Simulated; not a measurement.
One change: `O[SiH2]C[SiH](O)F` becomes `O[SiH](F)C[SiH3]`.

PBE0-D4/def2-TZVP geometries, multiplicity 1. Each molecule was computed in one conformer, which needn't be the lowest.

| property | `O[SiH2]C[SiH](O)F` |
| --- | --- |
| size of the dipole moment (ωB97M-V/def2-TZVPP) / D | 3.15 |
| HOMO energy (B3LYP/def2-TZVPP) / eV | -8.40 |
| HOMO energy (PBE/def2-TZVPP) / eV | -7.23 |
| LUMO energy (B3LYP/def2-TZVPP) / eV | -0.40 |
| size of the dipole moment (PBE/def2-TZVPP) / D | 3.02 |
| LUMO energy (ωB97M-V/def2-TZVPP) / eV | 1.44 |

(1) Give the same properties after the change, and the shifts. (Estimate.)

Answers

(1) The program gave:
```csv
property,`O[SiH](F)C[SiH3]`,shift
size of the dipole moment (ωB97M-V/def2-TZVPP) / D,2.29,-0.86
HOMO energy (B3LYP/def2-TZVPP) / eV,-8.53,-0.13
HOMO energy (PBE/def2-TZVPP) / eV,-7.36,-0.13
LUMO energy (B3LYP/def2-TZVPP) / eV,0.08,0.48
size of the dipole moment (PBE/def2-TZVPP) / D,2.25,-0.77
LUMO energy (ωB97M-V/def2-TZVPP) / eV,1.84,0.40
```

With PBE0 the HOMO falls by 0.15 eV and the LUMO rises by 0.51 eV, so the gap widens by about 0.66 eV. PBE moves the HOMO by -0.13 eV and ωB97M-V by -0.15 eV. Dipoles are sizes alone; their direction can turn.

B3LYP here is the variant with VWN-RPA as its local correlation; programs differ in this.

Positive LUMOs are unbound, so they and the gaps depend on the basis.

Wall times of runs on species here (12 to 13 atoms): PBE0-D4/def2-TZVPP single point (2 runs), 4.8 to 5.5 s each on 2 to 4 threads, plus one NVIDIA H100 GPU for one of the runs; PBE0-D4/def2-TZVP relaxation (2 runs), 35 to 72 s each on 2 to 4 threads, plus one NVIDIA H100 GPU for one of the runs. They ran on AMD EPYC 7R13 or Arm Neoverse V1. The hosts and some GPUs were shared, and the program was a development build.
